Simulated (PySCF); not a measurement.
Isomers of C3H11FSi2, from PySCF, PBE0-D3(BJ)/def2-SVP geometry optimisation, gas phase. One conformer each, no zero-point energy, no frequencies.

**Question.** Which is lowest in electronic energy at this level?
A. `[CH3:1][C:2]([SiH3:3])([SiH3:4])[CH2:5][F:6]` with C1–C2–C5–F6 -179°: A = 2045, B = 1964, C = 1588 MHz, dipole 1.92 D
B. `[CH3:1][C@H:2]([F:3])[CH:4]([SiH3:5])[SiH3:6]` with C1–C2–C4–Si5 77°: A = 2387, B = 1804, C = 1236 MHz, dipole 1.38 D
C. `[CH3:1][CH2:2][SiH2:3][C@@H:4]([F:5])[SiH3:6]` with C1–C2–Si3–C4 172°, C2–Si3–C4–F5 -60°: A = 3403, B = 1131, C = 1036 MHz, dipole 1.14 D
D. `[F:1][CH2:2][SiH2:3][CH2:4][CH2:5][SiH3:6]` with F1–C2–Si3–C4 -55°, C2–Si3–C4–C5 176°, Si3–C4–C5–Si6 -179°: A = 5202, B = 746.3, C = 682.0 MHz, dipole 1.54 D

**Answer.** B. That is `C[C@H](F)C([SiH3])[SiH3]`, 6.3 kcal/mol below the next.

```tsv
SMILES	mapped SMILES	E (Eh)	relative (kcal/mol)	relative (kJ/mol)	dipole (D)
C[C@H](F)C([SiH3])[SiH3]	[CH3:1][C@H:2]([F:3])[CH:4]([SiH3:5])[SiH3:6]	-798.93678	0.0	0.0	1.38
CC([SiH3])([SiH3])CF	[CH3:1][C:2]([SiH3:3])([SiH3:4])[CH2:5][F:6]	-798.92676	6.3	26.3	1.92
FC[SiH2]CC[SiH3]	[F:1][CH2:2][SiH2:3][CH2:4][CH2:5][SiH3:6]	-798.92514	7.3	30.6	1.54
CC[SiH2][C@@H](F)[SiH3]	[CH3:1][CH2:2][SiH2:3][C@@H:4]([F:5])[SiH3:6]	-798.92456	7.7	32.1	1.14
```

Timing: 4 timed runs behind this (PBE0-D3(BJ)/def2-SVP geometry optimisation; inputs of 17 atoms) took 44 s to 2.6 min of wall time each, on one thread (processor not recorded).
